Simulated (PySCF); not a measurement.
**NMR parameters of SnH2**

SnH2, H2Sn, point group C2v.

Cartesian coordinates in Å; atom numbers follow the order of the lines, from 1:
```xyz
3

Sn    0.005   -0.009   -0.838
H     1.260   -0.018    0.427
H    -1.265    0.027    0.411
```

GIAO calculations in PySCF on the PBE0-D3(BJ)/def2-SVP structure: isolated species, scalar relativity only through the core potential, equivalent atoms averaged; basis pcSseg-1 (def2-TZVP on Sn).

(1) Give the isotropic shieldings (ppm) with PBE0, wB97X-D.

(2) And the chemical shifts, against references computed in the same way?

Results:

(1) 
```tsv
atoms	environment	PBE0	wB97X-D
H2/H3	hydrogen on a Sn	19.88	19.76
HOMO–LUMO gap (eV)	–	3.66	7.04
```

(2) 
```json
{"atoms": "H2/H3", "nucleus, reference": "¹H, TMS", "PBE0": "11.39", "wB97X-D": "11.62"}
```

Sn is described by an effective core potential, so it has no shielding of its own here; spin–orbit effects on the atoms bonded to it, which can be large, are absent, and the values of these neighbours are rough.

Wall-clock times with 3 atoms in the input: PBE0/pcSseg-1 Sn:def2-TZVP NMR shielding, 0.6 s; wB97X-D/pcSseg-1 Sn:def2-TZVP NMR shielding, 0.6 s. They ran on one thread (processor not recorded). The times give a sense of scale, and aren't a controlled comparison.
